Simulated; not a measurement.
Two isomers of C2H6F2Ge: A = `C[C](F)(F)[GeH3]`, B = `FC[CH](F)[GeH3]`.

Computed with an electronic-structure code on PBE0-D4/def2-TZVP structures; ΔE is electronic, products minus reactants. CCSD(T)/CBS is the MP2 limit (def2-TZVPP, def2-QZVPP) plus CCSD(T) − MP2 in def2-TZVPP, frozen cores. DFT in def2-TZVPP. B3LYP here is the variant with VWN-RPA as its local correlation; programs differ in this. For Ge outer-core shells are correlated without core-valence functions, which leaves a few kJ/mol of doubt a bond. Scalar relativity is left out up to krypton. Each species was taken in one conformer, which may not be the lowest.

A:

Z-matrix (Å, degrees):
```
C
C 1 1.501
H 1 1.091 2 110.2
H 1 1.091 2 110.2 3 -120.4
H 1 1.093 2 109.2 3 119.8
F 2 1.372 1 108.9 3 -62.3
F 2 1.372 1 108.9 3 -177.3
Ge 2 2.003 1 116.2 3 60.2
H 8 1.535 2 108.5 1 59.5
H 8 1.535 2 108.5 1 -59.8
H 8 1.532 2 108.3 1 179.9
```

B:

Z-matrix (Å, degrees):
```
C
C 1 1.496
F 1 1.382 2 111.1
H 1 1.096 2 109.9 3 -119.4
H 1 1.094 2 110.6 3 119.8
Ge 2 1.989 1 112.4 3 170.2
F 2 1.390 1 109.9 3 -69.0
H 2 1.095 1 109.5 3 48.6
H 6 1.532 2 108.0 1 172.9
H 6 1.536 2 109.3 1 52.8
H 6 1.537 2 109.1 1 -67.3
```

Which isomer does CCSD(T)/CBS put lower? Give the gap. (An estimate is asked.)

The program gave: A, by 41.4 kJ/mol.

Give E(B) − E(A) in kJ/mol with r2SCAN-D4, HF/def2-TZVPP, PBE0-D4, B2PLYP, CCSD(T)/def2-TZVPP, CCSD/def2-TZVPP, B3LYP-D4. (Best estimate.)

The program gave: r2SCAN-D4 47.6, HF/def2-TZVPP 38.0, PBE0-D4 42.8, B2PLYP 41.3, CCSD(T)/def2-TZVPP 41.7, CCSD/def2-TZVPP 40.4, B3LYP-D4 41.4. None reverses the order clearly.

Largest T1 diagnostic: 0.012.

In def2-TZVPP, CCSD(T) changes the Hartree–Fock value by +3.8 kJ/mol (the triples alone add +1.3 kJ/mol) and MP2 changes it by +4.6 kJ/mol.

Wall times of runs on species here (11 atoms): PBE0-D4/def2-TZVPP single point (2 runs), 3.5 to 3.6 s each; B3LYP-D4/def2-TZVPP single point (2 runs), 5.5 s each; r2SCAN-D4/def2-TZVPP single point (2 runs), 5.5 to 6 s each; MP2/def2-QZVPP single point (2 runs), 29 s each; PBE0-D4/def2-TZVP relaxation (2 runs), 30 to 35 s each; CCSD(T)/def2-TZVPP single point (2 runs), 5.4 min each. They ran on 4 threads of Arm Neoverse V2. The hosts were shared with other jobs. The program was a development build.
